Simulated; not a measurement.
Consider the ligand exchange at the Si–O bond: `O=C[SiH](O)O` + H₂S → `O=C[SiH](O)S` + H₂O.

Computed with an electronic-structure code on PBE0-D4/def2-TZVP structures; ΔE is electronic, products minus reactants. CCSD(T)/CBS is the MP2 limit (def2-TZVPP, def2-QZVPP) plus CCSD(T) − MP2 in def2-TZVPP, frozen cores. This one scheme is used for every species. DFT in def2-TZVPP. B3LYP here is the variant with VWN-RPA as its local correlation; programs differ in this. Each species was taken in one conformer, which may not be the lowest.

```
             level  ΔE (kJ/mol)  difference from CCSD(T)/CBS
            PBE-D4         27.8                        -12.1
         r2SCAN-D4         38.5                         -1.4
           PBE0-D4         31.9                         -8.0
          B3LYP-D4         42.3                          2.4
           ωB97X-V         44.0                          4.1
           ωB97M-V         43.9                          4.0
            B2PLYP         46.9                          7.0
               PBE         31.2                         -8.7
            r2SCAN         39.3                         -0.6
              PBE0         35.0                         -4.9
             B3LYP         47.9                          8.0
     HF/def2-TZVPP         61.1                         21.2
    MP2/def2-TZVPP         41.0                          1.1
SCS-MP2/def2-TZVPP         46.9                          7.0
   CCSD/def2-TZVPP         48.3                          8.4
CCSD(T)/def2-TZVPP         44.8                          4.9
     HF/def2-QZVPP         61.8                         21.9
    MP2/def2-QZVPP         38.4                         -1.5
SCS-MP2/def2-QZVPP         44.4                          4.5
      HF/CBS(def2)         61.9                         22.0
     MP2/CBS(def2)         36.1                         -3.8
    CCSD/CBS(def2)         43.5                          3.6
       CCSD(T)/CBS         39.9                            0
```

Largest T1 diagnostic among the species: 0.014.

In def2-TZVPP, CCSD(T) changes the Hartree–Fock value by −16.3 kJ/mol (the triples alone add −3.5 kJ/mol) and MP2 changes it by −20.1 kJ/mol. From PBE to PBE0 (25 % exact exchange), in def2-TZVPP and without D4, ΔE moves by +3.8 kJ/mol. The D4 term adds −5.5 kJ/mol with B3LYP and −3.1 kJ/mol with PBE0; it sums over pairs of atoms, weighted by their polarisabilities, and B3LYP, whose exchange is more repulsive, gets the larger term.

CCSD(T)/CBS has its own doubt, a few kJ/mol and more with outer-core shells, so smaller differences from it don't rank the levels.

Wall-clock times of runs on species here (3 to 9 atoms): B97M-V/def2-TZVPP single point (3 runs), 0.55 to 9.5 s each on 2 threads; PBE0-D4/def2-TZVPP single point (4 runs), 0.2 to 3.1 s each on 2 to 4 threads; B3LYP-D4/def2-TZVPP single point (4 runs), 0.25 to 4.7 s each on 2 to 4 threads; wB97M-V/def2-TZVPP single point (4 runs), 0.55 to 13 s each on 2 to 4 threads; PBE0-D4/def2-TZVP relaxation (4 runs), 0.6 to 40 s each on 2 to 4 threads; CCSD(T)/def2-TZVPP single point (4 runs), 0.3 s to 2.3 min each on 2 to 4 threads. They ran on Arm Neoverse V2 or Intel Xeon Platinum 8488C (where recorded). Some hosts were shared with other jobs. The program was a development build.
